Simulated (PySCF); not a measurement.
H2FNSn, singlet, at a GFN2-xTB geometry (such geometries of metal compounds can be far from the true shape) (core potentials on Sn), atoms displaced at random by about 0.08 Å a coordinate.

The PySCF input:
```python
from pyscf import gto, scf, dft

mol = gto.Mole()
mol.atom = '''
    Sn   -0.192769   -0.008154    0.297164
    F     0.847564    1.411148   -0.797124
    N    -0.088150   -1.409029   -1.108321
    H     0.360384   -1.205994   -2.046233
    H    -0.493654   -2.320335   -0.921667
'''
mol.basis = 'def2-svp'
mol.ecp = {'Sn': 'def2-svp'}
mol.charge = 0
mol.spin = 0
mol.verbose = 3
mol.build()

mf = dft.RKS(mol)
mf.xc = 'r2scan'
mf.kernel()
g = mf.nuc_grad_method()
grad = g.kernel()
```

Task: Estimate the nuclear repulsion energy that R2SCAN/def2-SVP, gradient run with PySCF returns for this input.

Result: 121.7465 Eh

Task: Predict the dipole moment from R2SCAN/def2-SVP, gradient.

Result: 3.43 D

Task: Estimate the HOMO energy that R2SCAN/def2-SVP, gradient returns for this input.

Result: -6.54 eV

Task: Give the HOMO-LUMO gap at the level R2SCAN/def2-SVP, gradient.

Result: 4.18 eV

Task: What is the computed total energy (R2SCAN/def2-SVP, gradient)?

Result: -370.022048 Ha
